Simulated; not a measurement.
The numbers below are computed, except where a source is named.
Cm3+, 93 electrons, occupied as [Rn] 5f7. Level of theory: Dirac Kohn-Sham, PBE, spin-unpolarised, spherical densities, point nucleus; open shells are shared between the two j in proportion to 2j + 1 (a radial shooting solver on a logarithmic mesh with Libxc functionals).

Normalised radial functions P(r) = r R(r) (large component), r in bohr:

```
   r/bohr * 6s1/2, o 6d3/2 (the largest magnitude, 1.05, reaches the edge; | marks zero, & curves that meet)
 0.000715                             o *
0.0008324                             o *
0.0009768                             o *
 0.001137                             o *
 0.001334                             o *
 0.001554                             o  *
 0.001823                             o  *
 0.002122                             o  *
 0.002491                             o  *
   0.0029                             o  *
 0.003403                             o   *
 0.003961                             o   *
 0.004649                             o   *
 0.005412                             o   *
 0.006351                             o  *
 0.007393                             o  *
 0.008676                             o  *
   0.0101                             o *
  0.01185                             o*
   0.0138                             &
  0.01606                            *o
  0.01885                           * |o
  0.02195                          *  |o
  0.02575                        *    |o
  0.02998                        *    |o
  0.03518                        *    | o
  0.04096                        *    | o
  0.04806                          *  |  o
  0.05596                            *|  o
  0.06566                             | * o
  0.07644                             |   o*
  0.08971                             |   o  *
   0.1044                             |  o    *
   0.1226                             | o   *
   0.1427                             o *
   0.1674                          *o |
   0.1949                     *   o   |
   0.2287                   *   o     |
   0.2663                    *  o     |
   0.3125                         o*  |
   0.3638                            o|    *
   0.4235                             |  o        *
    0.497                             |     o        *
   0.5786                             |        o  *
    0.679                             |   *   o
   0.7904                      *      |     o
   0.9276           *                 |o
     1.08    *                   o    |
    1.267  *                o         |
    1.475     *        o              |
    1.731          *o                 |
    2.015          o      *           |
    2.365           o          *      |
    2.753              o           *  |
    3.231                 o          *|
    3.761                     o       *
    4.414                        o    *
    5.139                          o  *
     6.03                            o*
     7.02                             &
    8.238                             &
    9.591                             &
```

6s1/2: eigenvalue -79.685 eV, 5 radial nodes at r = 0.0142, 0.0591, 0.152, 0.334, 0.717 bohr, <r> = 1.34 bohr, 90 % of the charge inside 1.90 bohr. 6d3/2 (empty): eigenvalue -23.656 eV, 3 radial nodes at r = 0.143, 0.379, 0.956 bohr, <r> = 2.36 bohr, 90 % of the charge inside 3.48 bohr.

Cost: the calculation behind this took 0.23 s (wall time) on one thread of Arm Neoverse V2. The host was shared with other jobs, which can slow a run.
